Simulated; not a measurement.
Input:

Input:
```yaml
crystal:
  periodic: [false, false, false]
  atoms:
    - {symbol: B, position_ang: [0.61577597, 0.42487701, 0.03058209]}
    - {symbol: N, position_ang: [-0.49557235, -0.32902578, -0.02413851]}
    - {symbol: H, position_ang: [1.77140185, 0.01022503, 0.04350638]}
    - {symbol: H, position_ang: [-1.38127524, 0.16857038, -0.02744730]}
basis:
  gaussian:
    orbitals: 6-31G*
hamiltonian:
  xc: {name: PBE0}
total_charge: -1
magnetization: {spin_polarized: true, initial_magnetization: 1}
```

### Question
Predict the final energy.

### Answer
-80.62264 Eh (PBE0/6-31G*).
